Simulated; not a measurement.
`CBSCC` + `CC(C)(C)N` → `CCNC(C)(C)C` + `CBS`  (substitution at a C–S bond)

Isolated molecules relaxed with PBE0-D4/def2-TZVP; ΔE leaves out vibrations. CCSD(T)/CBS is the MP2 limit (def2-TZVPP, def2-QZVPP) plus CCSD(T) − MP2 in def2-TZVPP, frozen cores. Functionals use def2-TZVPP. B3LYP here is the variant with VWN-RPA as its local correlation; programs differ in this. One conformer a species, not always the lowest.

| level | ΔE (kcal/mol) | difference from CCSD(T)/CBS |
| --- | --- | --- |
| ωB97X-V | 6.7 | -1.0 |
| ωB97M-V | 6.9 | -0.8 |
| r2SCAN | 8.4 | 0.7 |
| B3LYP | 8.7 | 1.0 |
| MP2/def2-TZVPP | 7.6 | -0.1 |
| SCS-MP2/def2-TZVPP | 7.6 | -0.1 |
| HF/def2-QZVPP | 8.3 | 0.6 |
| MP2/def2-QZVPP | 8.2 | 0.5 |
| MP2/CBS(def2) | 8.6 | 0.9 |
| CCSD/CBS(def2) | 7.7 | 0.0 |
| CCSD(T)/CBS | 7.7 | 0 |

Largest T1 diagnostic among the species: 0.013.

The D4 term adds −1.5 kcal/mol with B3LYP and −1.0 kcal/mol with PBE0; it sums over pairs of atoms, weighted by their polarisabilities, and B3LYP, whose exchange is more repulsive, gets the larger term.

CCSD(T)/CBS has its own doubt, a few kJ/mol and more with outer-core shells, so smaller differences from it don't rank the levels.

Wall-clock times of runs on species here: CCSD(T)/def2-TZVPP single point (4 runs), 24 s to 10 min each. They ran on 2 to 4 threads of Arm Neoverse V1 (where recorded), plus one NVIDIA H100 GPU for one of the runs. Some shared hosts and GPUs; development build.
